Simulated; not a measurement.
# Nudged elastic band run: H8N2Si2

input.yaml

```yaml
crystal:
  periodic: [false, false, false]
  atoms:
    - { symbol: "N", position_ang: [-1.099311, 0.956977, -0.61145] }
    - { symbol: "N", position_ang: [-0.099148, 0.103676, -0.101511] }
    - { symbol: Si, position_ang: [-0.112959, -0.246959, 1.604094] }
    - { symbol: Si, position_ang: [0.958949, -0.436631, -1.377406] }
    - { symbol: H, position_ang: [-2.04233, 0.568656, -0.448139] }
    - { symbol: H, position_ang: [-1.051335, 1.892339, -0.176164] }
    - { symbol: H, position_ang: [1.029676, -1.16978, 1.930177] }
    - { symbol: H, position_ang: [-1.42747, -0.883674, 1.997079] }
    - { symbol: H, position_ang: [0.00283, 1.032381, 2.402317] }
    - { symbol: H, position_ang: [1.644667, 0.725396, -2.049719] }
    - { symbol: H, position_ang: [0.204364, -1.209853, -2.42921] }
    - { symbol: H, position_ang: [1.992068, -1.332528, -0.740078] }
basis:
  gaussian: { orbitals: def2-SVP }
hamiltonian:
  xc: lda
neb:
  order_check: false
  images: 7
  f_tol: 0.03
  max_iterations: 60
  initial_path: idpp
  max_displacement: 0.02
  optimiser: lbfgs
  final_atoms:
    - { symbol: "N", position_ang: [-1.21412115, 0.97177383, -0.28205426] }
    - { symbol: "N", position_ang: [-0.13941565, 0.10600454, 0.00827486] }
    - { symbol: Si, position_ang: [-0.10085957, -0.27732899, 1.70851691] }
    - { symbol: Si, position_ang: [0.8865738, -0.39695656, -1.30560968] }
    - { symbol: H, position_ang: [-1.87140491, 0.54177862, -0.95224162] }
    - { symbol: H, position_ang: [-0.87930922, 1.86434181, -0.67868941] }
    - { symbol: H, position_ang: [1.07331138, -1.20023064, 1.92255671] }
    - { symbol: H, position_ang: [-1.36856461, -0.96615249, 2.14631772] }
    - { symbol: H, position_ang: [0.07404819, 0.96315232, 2.54724348] }
    - { symbol: H, position_ang: [1.50529084, 0.80955178, -1.97594536] }
    - { symbol: H, position_ang: [0.07322424, -1.10949303, -2.36328516] }
    - { symbol: H, position_ang: [1.96122765, -1.30644119, -0.77509418] }
```

Run as:

```bash
$ dft run input.yaml --threads 2 --pin off --max-ram 3072MiB --backend cpu --events-out ev --progress --plain --runs-dir out
```

Output, in part (warnings, iteration lines, the closing report on the highest movable image, with atoms numbered from 0):

```
NEB end point (image 0): max|allowed force component| = 7.088e-3 eV/Å (the criterion of neb.relax_end_points is 1.000e-2)
NEB end point (image 8): max|allowed force component| = 7.897e-3 eV/Å (the criterion of neb.relax_end_points is 1.000e-2)
NEB iter   1: max|band force component| = 4.363e-1 eV/Å  barrier→ = 0.1465 eV  barrier← = 0.1465 eV  CI = image 4  Δτ_max = 0.0063 Å  (238 SCF iters)
NEB iter   2: max|band force component| = 3.790e-1 eV/Å  barrier→ = 0.1440 eV  barrier← = 0.1440 eV  CI = image 4  Δτ_max = 0.0200 Å  (203 SCF iters)
NEB iter   3: max|band force component| = 2.550e-1 eV/Å  barrier→ = 0.1411 eV  barrier← = 0.1411 eV  CI = image 4  Δτ_max = 0.0200 Å  (202 SCF iters)
NEB iter   4: max|band force component| = 2.988e-1 eV/Å  barrier→ = 0.1408 eV  barrier← = 0.1408 eV  CI = image 4  Δτ_max = 0.0057 Å  (203 SCF iters)
NEB iter   5: max|band force component| = 1.768e-1 eV/Å  barrier→ = 0.1390 eV  barrier← = 0.1390 eV  CI = image 4  Δτ_max = 0.0048 Å  (200 SCF iters)
NEB iter   6: max|band force component| = 1.903e-1 eV/Å  barrier→ = 0.1388 eV  barrier← = 0.1388 eV  CI = image 4  Δτ_max = 0.0028 Å  (207 SCF iters)
NEB iter   7: max|band force component| = 1.728e-1 eV/Å  barrier→ = 0.1383 eV  barrier← = 0.1383 eV  CI = image 4  Δτ_max = 0.0077 Å  (177 SCF iters)
NEB iter   8: max|band force component| = 2.306e-1 eV/Å  barrier→ = 0.1387 eV  barrier← = 0.1387 eV  CI = image 4  Δτ_max = 0.0044 Å  (203 SCF iters)
NEB iter   9: max|band force component| = 1.396e-1 eV/Å  barrier→ = 0.1379 eV  barrier← = 0.1380 eV  CI = image 4  Δτ_max = 0.0027 Å  (172 SCF iters)
NEB iter  10: max|band force component| = 1.330e-1 eV/Å  barrier→ = 0.1380 eV  barrier← = 0.1380 eV  CI = image 4  Δτ_max = 0.0200 Å  (150 SCF iters)
NEB iter  11: max|band force component| = 2.142e-1 eV/Å  barrier→ = 0.1380 eV  barrier← = 0.1381 eV  CI = image 4  Δτ_max = 0.0041 Å  (202 SCF iters)
NEB iter  12: max|band force component| = 8.632e-2 eV/Å  barrier→ = 0.1374 eV  barrier← = 0.1374 eV  CI = image 4  Δτ_max = 0.0007 Å  (152 SCF iters)
NEB iter  13: max|band force component| = 6.155e-2 eV/Å  barrier→ = 0.1373 eV  barrier← = 0.1373 eV  CI = image 4  Δτ_max = 0.0065 Å  (141 SCF iters)
NEB iter  14: max|band force component| = 1.160e-1 eV/Å  barrier→ = 0.1374 eV  barrier← = 0.1374 eV  CI = image 4  Δτ_max = 0.0022 Å  (188 SCF iters)
NEB iter  15: max|band force component| = 4.495e-2 eV/Å  barrier→ = 0.1372 eV  barrier← = 0.1372 eV  CI = image 4  Δτ_max = 0.0005 Å  (151 SCF iters)
NEB iter  16: max|band force component| = 3.517e-2 eV/Å  barrier→ = 0.1372 eV  barrier← = 0.1372 eV  CI = image 4  Δτ_max = 0.0061 Å  (129 SCF iters)
NEB iter  17: max|band force component| = 4.218e-2 eV/Å  barrier→ = 0.1372 eV  barrier← = 0.1372 eV  CI = image 4  Δτ_max = 0.0008 Å  (182 SCF iters)
NEB iter  18: max|band force component| = 2.155e-2 eV/Å  barrier→ = 0.1371 eV  barrier← = 0.1372 eV  CI = image 4  Δτ_max = 0.0000 Å  (328 SCF iters)
Total energy: -18768.36793420 eV, -689.7247999252 hartree
Atom 0 at    -1.128942     0.941560    -0.444013 Å, force    -0.014381     0.021549    -0.006254 eV/Å
Atom 1 at    -0.108787     0.095499    -0.043124 Å, force     0.011054    -0.010440     0.004436 eV/Å
Atom 2 at    -0.107903    -0.262454     1.664835 Å, force     0.001882    -0.002806     0.007034 eV/Å
Atom 3 at     0.936531    -0.427265    -1.339008 Å, force     0.005657    -0.003228    -0.004069 eV/Å
Atom 4 at    -2.027181     0.551848    -0.734891 Å, force    -0.002097    -0.000356    -0.000644 eV/Å
Atom 5 at    -0.978449     1.952003    -0.447118 Å, force    -0.002002    -0.006160    -0.000677 eV/Å
Atom 6 at     1.047397    -1.186828     1.958979 Å, force    -0.004340     0.002487     0.004250 eV/Å
Atom 7 at    -1.403054    -0.921777     2.073256 Å, force     0.001253    -0.000513     0.001213 eV/Å
Atom 8 at     0.033635     1.003054     2.475427 Å, force     0.001115    -0.000908     0.000490 eV/Å
Atom 9 at     1.588485     0.757738    -2.009288 Å, force     0.001450    -0.001067     0.000719 eV/Å
Atom 10 at     0.151676    -1.170841    -2.392626 Å, force     0.001360    -0.000060    -0.000223 eV/Å
Atom 11 at     1.996593    -1.332537    -0.762438 Å, force    -0.000951     0.001501    -0.006276 eV/Å
Dipole moment:    -0.217996     0.181433    -0.085779 e Å
```

The run converged. Another band between the same ends (7 images) ends at a top of the same energy, where a vibrational analysis finds 1 clearly imaginary mode.

Final band (atoms are numbered from 1 in the order of the input):

| image | path coordinate (Å) | energy (eV) | height of N1 over the plane of its neighbours (Å) |
| --- | --- | --- | --- |
| 0 | 0.00 | 0.000 | 0.36 |
| 1 | 0.15 | 0.005 | 0.34 |
| 2 | 0.29 | 0.027 | 0.29 |
| 3 | 0.43 | 0.095 | 0.15 |
| 4 | 0.57 | 0.137 | 0.00 |
| 5 | 0.70 | 0.095 | -0.15 |
| 6 | 0.84 | 0.028 | -0.29 |
| 7 | 0.99 | 0.006 | -0.34 |
| 8 | 1.13 | 0.000 | -0.36 |

Run time: 2.1 min on 2 threads of Arm Neoverse V2 (shared host), peak memory 0.13 GiB.
